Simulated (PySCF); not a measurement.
C$_{2}$H$_{10}$AlNO (SMILES CNC.[OH][AlH2]), singlet, geometry from GFN2-xTB (such geometries of metal compounds can be far from the true shape); B3LYP/6-31G, SS(V)PE(chloroform) (PySCF).

Here is a job for PySCF.
```python
from pyscf import gto, scf, dft, solvent

mol = gto.Mole()
mol.atom = '''
    Al   -0.296748   -0.613843   -1.019145
    H     0.894896   -1.600035   -0.876073
    H    -1.748934   -1.145897   -0.852232
    O    -0.096898    0.673129   -2.032911
    H     0.012401    1.342588   -2.692117
    C     1.111452    0.944050    1.040623
    N    -0.157751    0.257641    0.859250
    C    -0.371844   -0.768108    1.867348
    H     1.220532    1.353912    2.050297
    H     1.915449    0.233301    0.851377
    H     1.192310    1.747352    0.311193
    H    -0.913870    0.937018    0.927145
    H    -0.374971   -0.358661    2.882531
    H     0.420975   -1.509038    1.779861
    H    -1.319270   -1.264749    1.667615
'''
mol.basis = '6-31g'
mol.charge = 0
mol.spin = 0
mol.verbose = 4
mol.build()

mf = dft.RKS(mol)
mf.xc = 'b3lyp'
mf = mf.PCM()
mf.with_solvent.method = 'SS(V)PE'
mf.with_solvent.eps = 4.7113
mf.kernel()
```

What the program printed (banner, timings and long lists left out):

```
PySCF version 2.14.0

[INPUT] verbose = 4
[INPUT] num. atoms = 15
[INPUT] num. electrons = 50
[INPUT] charge = 0
[INPUT] spin (= nelec alpha-beta = 2S) = 0
[INPUT] symmetry False subgroup None
[INPUT] Mole.unit = angstrom
[INPUT] Symbol           X                Y                Z      unit          X                Y                Z       unit  Magmom
[INPUT]  1 Al    -0.296748000000  -0.613843000000  -1.019145000000 AA   -0.560772448012  -1.159995153481  -1.925904931220 Bohr   0.0
[INPUT]  2 H      0.894896000000  -1.600035000000  -0.876073000000 AA    1.691108349969  -3.023627939718  -1.655538035126 Bohr   0.0
[INPUT]  3 H     -1.748934000000  -1.145897000000  -0.852232000000 AA   -3.305006269940  -2.165431496961  -1.610485074590 Bohr   0.0
[INPUT]  4 O     -0.096898000000   0.673129000000  -2.032911000000 AA   -0.183110682018   1.272029456502  -3.841645025616 Bohr   0.0
[INPUT]  5 H      0.012401000000   1.342588000000  -2.692117000000 AA    0.023434493671   2.537123618128  -5.087363825286 Bohr   0.0
[INPUT]  6 C      1.111452000000   0.944050000000   1.040623000000 AA    2.100339880600   1.783995947896   1.966492468923 Bohr   0.0
[INPUT]  7 N     -0.157751000000   0.257641000000   0.859250000000 AA   -0.298106185876   0.486870928459   1.623747172533 Bohr   0.0
[INPUT]  8 C     -0.371844000000  -0.768108000000   1.867348000000 AA   -0.702683321063  -1.451513754087   3.528776299254 Bohr   0.0
[INPUT]  9 H      1.220532000000   1.353912000000   2.050297000000 AA    2.306471206268   2.558522876762   3.874499804017 Bohr   0.0
[INPUT] 10 H      1.915449000000   0.233301000000   0.851377000000 AA    3.619674015572   0.440874994587   1.608869358754 Bohr   0.0
[INPUT] 11 H      1.192310000000   1.747352000000   0.311193000000 AA    2.253139355580   3.302016723211   0.588069541882 Bohr   0.0
[INPUT] 12 H     -0.913870000000   0.937018000000   0.927145000000 AA   -1.726964013456   1.770707393788   1.752050127760 Bohr   0.0
[INPUT] 13 H     -0.374971000000  -0.358661000000   2.882531000000 AA   -0.708592494654  -0.677771061563   5.447194135569 Bohr   0.0
[INPUT] 14 H      0.420975000000  -1.509038000000   1.779861000000 AA    0.795527455289  -2.851668531561   3.363449829794 Bohr   0.0
[INPUT] 15 H     -1.319270000000  -1.264749000000   1.667615000000 AA   -2.493058984355  -2.390029226318   3.151335631217 Bohr   0.0

nuclear repulsion = 247.822707837842
number of shells = 47
number of NR pGTOs = 174
number of NR cGTOs = 69
basis = 6-31g
ecp = {}

******** <class 'pyscf.solvent._attach_solvent.PCMRKS'> ********
method = PCMRKS
initial guess = minao
damping factor = 0
level_shift factor = 0
DIIS = <class 'pyscf.scf.diis.CDIIS'>
diis_start_cycle = 1
diis_space = 8
diis_damp = 0
SCF conv_tol = 1e-09
SCF conv_tol_grad = None
SCF max_cycles = 50
direct_scf = True
direct_scf_tol = 1e-13
XC library pyscf.dft.libxc version 7.1.2
    S. Lehtola, C. Steigemann, M. J. T. Oliveira, and M. A. L. Marques,  SoftwareX 7, 1–5 (2018)
XC functionals = b3lyp
    P. J. Stephens, F. J. Devlin, C. F. Chabalowski, and M. J. Frisch,  J. Phys. Chem. 98, 11623 (1994)
radial grids:
    Treutler-Ahlrichs [JCP 102, 346 (1995); DOI:10.1063/1.469408] (M4) radial grids

becke partition: Becke, JCP 88, 2547 (1988); DOI:10.1063/1.454033
pruning grids: <function nwchem_prune>
grids dens level: 3
symmetrized grids: False
atomic radii adjust function: <function treutler_atomic_radii_adjust>
small_rho_cutoff = 0
******** <class 'pyscf.solvent.pcm.PCM'> (In testing) ********

WARN: PCM is an experimental feature. It is still in testing.
Features and APIs may be changed in the future.

lebedev_order = 29 (302 grids per sphere)
eps = 4.7113
frozen = False
Set gradient conv threshold to 3.16228e-05
Initial guess from minao.
tot grids = 173480
PCM E_diel = -0.000638956772154846
Solvent Energy = -0.000638956772154846
init E= -454.846355454284
  HOMO = -0.308850282312757  LUMO = -0.0165692514367031  gap/eV = 7.95337
PCM E_diel = -0.0176932100508703
Solvent Energy = -0.0176932100508703
cycle= 1 E= -454.483881088573  delta_E= 0.362  |g|= 0.86  |ddm|= 3.16
  HOMO = -0.0769089911965763  LUMO = 0.0724558089642492  gap/eV = 4.06442
PCM E_diel = -0.018291173373409
Solvent Energy = -0.018291173373409
cycle= 2 E= -454.12346415128  delta_E= 0.36  |g|= 1.57  |ddm|= 2.15
  HOMO = -0.248326282232587  LUMO = 0.0370683465522987  gap/eV = 7.76598
PCM E_diel = -0.0140967588226658
Solvent Energy = -0.0140967588226658
cycle= 3 E= -454.625776314894  delta_E= -0.502  |g|= 0.104  |ddm|= 1.64
  HOMO = -0.251473777115599  LUMO = 0.037348635246055  gap/eV = 7.85926
PCM E_diel = -0.014303956727722
Solvent Energy = -0.014303956727722
cycle= 4 E= -454.62768319907  delta_E= -0.00191  |g|= 0.0581  |ddm|= 0.156
  HOMO = -0.250924821685628  LUMO = 0.0387199860972003  gap/eV = 7.88164
PCM E_diel = -0.0143926481511613
Solvent Energy = -0.0143926481511613
cycle= 5 E= -454.628539610116  delta_E= -0.000856  |g|= 0.00812  |ddm|= 0.0569
  HOMO = -0.250295986996349  LUMO = 0.0389524438641258  gap/eV = 7.87085
PCM E_diel = -0.0143466405040797
Solvent Energy = -0.0143466405040797
cycle= 6 E= -454.628552320274  delta_E= -1.27e-05  |g|= 0.00403  |ddm|= 0.00942
  HOMO = -0.250179725634642  LUMO = 0.0389990454461753  gap/eV = 7.86896
PCM E_diel = -0.0143358214802155
Solvent Energy = -0.0143358214802155
cycle= 7 E= -454.628555817259  delta_E= -3.5e-06  |g|= 0.000232  |ddm|= 0.00291
  HOMO = -0.250255093745153  LUMO = 0.0389755898579178  gap/eV = 7.87037
PCM E_diel = -0.0143384028512178
Solvent Energy = -0.0143384028512178
cycle= 8 E= -454.628555833888  delta_E= -1.66e-08  |g|= 2.46e-05  |ddm|= 0.000391
  HOMO = -0.250249868286207  LUMO = 0.0389791842388019  gap/eV = 7.87032
PCM E_diel = -0.0143381577887962
Solvent Energy = -0.0143381577887962
cycle= 9 E= -454.62855583411  delta_E= -2.22e-10  |g|= 6.21e-06  |ddm|= 5.53e-05
  HOMO = -0.250249118799565  LUMO = 0.0389791820122043  gap/eV = 7.87030
PCM E_diel = -0.0143381631454423
Solvent Energy = -0.0143381631454423
Extra cycle  E= -454.628555834109  delta_E= 1.25e-12  |g|= 7.77e-06  |ddm|= 1.42e-05
converged SCF energy = -454.628555834109
```
